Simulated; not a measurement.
All-electron atom: Hs IV in [Rn] 5f13.5 6d5 7s0.5 (fractional occupations, a model configuration).

Calculated with a radial shooting solver on a logarithmic mesh with Libxc functionals: Dirac Kohn-Sham, LDA (Slater exchange, Perdew-Wang correlation), spin-unpolarised, spherical densities, finite nucleus; open shells fill j = l - 1/2 first; Fermi nuclear charge, rms radius 5.97 fm (estimated from 0.836 A^(1/3) + 0.57 fm).

Energy parts (hartree):
| part | energy |
|---|---|
| total | -42838.0318 |
| kinetic | 58785.9083 |
| electron-nucleus | -116346.4119 |
| Hartree | 15353.3087 |
| exchange-correlation | -630.8368 |

Orbitals (lengths in bohr, moments of r in powers of bohr; r(90%) holds 90 % of the orbital's charge):
orbital	occ.	eigenvalue (hartree)	r(90%)
1s1/2	2	-6371.753	0.0199
2s1/2	2	-1272.750	0.0695
2p1/2	2	-1238.245	0.0590
2p3/2	4	-914.0314	0.0759
3s1/2	2	-338.1367	0.169
3p1/2	2	-321.3899	0.161
3p3/2	4	-243.6750	0.193
3d3/2	4	-217.2509	0.171
3d5/2	6	-203.3535	0.179
4s1/2	2	-95.18725	0.351
4p1/2	2	-87.09850	0.349
4p3/2	4	-65.28156	0.407
4d3/2	4	-52.59009	0.405
4d5/2	6	-48.93082	0.421
4f5/2	6	-32.22199	0.405
4f7/2	8	-31.16211	0.412
5s1/2	2	-24.52723	0.687
5p1/2	2	-20.98841	0.706
5p3/2	4	-14.90084	0.825
5d3/2	4	-9.72623	0.898
5d5/2	6	-8.84616	0.936
6s1/2	2	-5.00756	1.44
6p1/2	2	-3.80534	1.57
5f5/2	6	-2.86664	1.20
5f7/2	7.5	-2.69853	1.23
6p3/2	4	-2.64722	1.92
6d3/2	4	-1.30279	2.59
7s1/2	0.5	-1.22573	3.36
6d5/2	1	-1.20940	2.73

The highest occupied level is 6d5/2 at -32.909 eV. The electron density at the nucleus is 2.448e+07 e/bohr^3.

Cost: the calculation behind this took 0.15 s on one thread (processor not recorded).
